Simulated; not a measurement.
A made-up structure of CHF2Si, doublet:

C1  (-0.388, 0.871, 0.158)
Si2  (0.158, -0.362, -0.059)
F3  (1.702, -0.507, 0.098)
F4  (-0.628, -1.352, -0.970)
H5  (-0.844, 1.351, 0.772)
(Å)

It is relaxed with PBE-D4/def2-SVP and then PBE0-D4/def2-TZVP. Atoms count as bonded within 1.22 times the sum of their covalent radii (H–H: 0.88 Å). The end point is not checked to be a true minimum.

Problem. Does its bonding change? (Judge from chemistry; the calculation decides.)

Solution. The calculation gives: No: no bond forms or breaks.

Where it ends: The first stage lowers the energy by 4.87 eV in 10 steps. It ends as CHF₂Si ([CH][Si]([F])[F]):
| atom | x (Å) | y (Å) | z (Å) |
| --- | --- | --- | --- |
| C1 | -0.4939 | 1.0386 | 0.2568 |
| Si2 | 0.2021 | -0.4312 | -0.0998 |
| F3 | 1.7419 | -0.7555 | -0.0453 |
| F4 | -0.4161 | -1.5376 | -1.0342 |
| H5 | -1.0340 | 1.6857 | 0.9225 |

Labels in which every atom is bracketed show which atoms are joined, not bond orders.

For scale, one of the runs: PBE0-D4/def2-TZVP relaxation, 136 basis functions, launched by `dft run in.yaml --threads 2 --pin off --events-out ev --progress --plain --max-ram 4352MiB`. Hardware: 2 CPU threads of an Arm Neoverse V2, shared host. Wall time about 36 s.
